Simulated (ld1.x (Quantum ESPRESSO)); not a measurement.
**How hard is this titanium (Ti) TM potential?**

ld1.x (Quantum ESPRESSO) 7.5 input, shortened:

```
&input
   title='Ti', zed=22., rel=1, dft='PZ', iswitch=3,
   config='[Ar] 3d2 4s1 4p0'
 /
 &inputp
   pseudotype=2, tm=.true., lloc=-2, rcloc=1.50,
   nlcc=.true.
 /
3
3S  1  0   2.00   0.00  1.20  1.20  0.0
3P  2  1   6.00   0.00  1.35  1.35  0.0
3D  3  2   2.00   0.00  1.60  1.60  0.0
 &test
   configts(1)='3s2 3p6 3d2 4s1 4p0'
 /
```

Occupied shells without a wave of their own: 4s. They enter only through the test configuration that unscreens the potential, and ld1.x also counts them in the model core charge.

The pseudo-atom Hamiltonian at the reference potential is diagonalised in spherical Bessel functions j_l(qr) that vanish at 20 bohr, with q² up to the cutoff. All-electron valence levels (Ry): 3s -5.1177, 4s -0.7791, 3p -3.3921, 4p -0.4981, 3d -0.8556.

Q: How do the lowest levels (Ry) of each channel move with the cutoff, and are there ghosts?

A:

```tsv
cutoff (Ry)	s #1	s #2	p #1	p #2	p #3	d #1	d #2	f #1	Σ f·Δε (mRy)
8	-4.8658	-0.7760	-2.1873	-0.3835	-0.1223	-0.3116	-0.0995	-0.0618	8876.0
18	-4.9344	-0.8291	-3.1545	-0.4742	-0.1446	-0.3851	-0.1190	-0.0618	2735.6
40	-5.0937	-0.8303	-3.3908	-0.4960	-0.1498	-0.6692	-0.1665	-0.0618	430.2
60	-5.1065	-0.8304	-3.3917	-0.4961	-0.1498	-0.8334	-0.1815	-0.0618	70.3
110	-5.1169	-0.8304	-3.3922	-0.4961	-0.1498	-0.8556	-0.1832	-0.0618	1.8
180	-5.1177	-0.8304	-3.3922	-0.4961	-0.1498	-0.8557	-0.1832	-0.0618	0.2
400	-5.1178	-0.8304	-3.3922	-0.4961	-0.1498	-0.8557	-0.1832	-0.0618	0.0
```

Result: no extra level below or beside the all-electron valence levels (s, p, d, f tested); 10 mRy is reached at 90 Ry and 1 mRy at 140 Ry.

The potential misses its own reference levels by up to 0.7 eV. ld1.x takes every shell without a wave as core, so the model core holds the 4s electrons as well and exchange and correlation see them twice. This cancels in the reference configuration, but the file is broken for other ones, and its errors say nothing about a proper core correction. Its largest configuration-test error is -1939 meV.

Cost: the run behind this took 3.4 s of wall time on one thread (processor not recorded).
